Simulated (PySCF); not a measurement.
# Ra(NO2)2 relaxed at several levels

Computed with PySCF 2.14.0, def2-SVP on the ligands, density fitting, scalar-relativistic core potentials, no spin-orbit coupling, vacuum. Each row is relaxed at its own level from the same template. Distances are means of the shortest metal–ligand contacts, charges and spins Mulliken's; removal energies are rigid, with the ligand's formal charge and no counterpoise, so too large; for an anion taken off a cation in vacuum most of it is the attraction of opposite charges, and multiply charged cations can part far more cheaply with an electron moved from ligand to metal.

```json
{"level": "BP86", "basis on the metal": "CRENBL with ECP78", "point group": "D2d", "M–NO2 (Å)": "2.740", "charge on M (e)": "1.14", "HOMO–LUMO gap (eV)": "2.42", "removal of one NO2 (eV)": "7.24", "unstable modes (below −25 cm⁻¹)": "2 (soft)"}
```

Question: What does the calculation give for B3LYP, CRENBL with ECP78?

Answer: point group: D2d, M–NO2 (Å): 2.745, charge on M (e): 1.21, HOMO–LUMO gap (eV): 3.90, removal of one NO2 (eV): 7.26, unstable modes (below −25 cm⁻¹): 2 (soft).
```xyz
7

Ra    0.0000    0.0000    0.0000
O     0.7515    0.7515    2.5306
O    -0.7515   -0.7515    2.5306
N     0.0000    0.0000    3.2096
O     0.7515   -0.7515   -2.5306
O    -0.7515    0.7515   -2.5306
N     0.0000    0.0000   -3.2096
```

Members with unstable modes aren't minima as they stand: saddle points kept by symmetry or, where the modes are soft, flat surfaces and noise. One start shape was tried for each, so a minimum needn't be the lowest isomer.

Cost: 8 timed runs behind this (inputs of 7 atoms) took 0.9 to 75 s of wall time each (median 25 s), on 2 threads of Arm Neoverse N1 or Arm Neoverse V2. The hosts were shared with other jobs, which can slow a run.
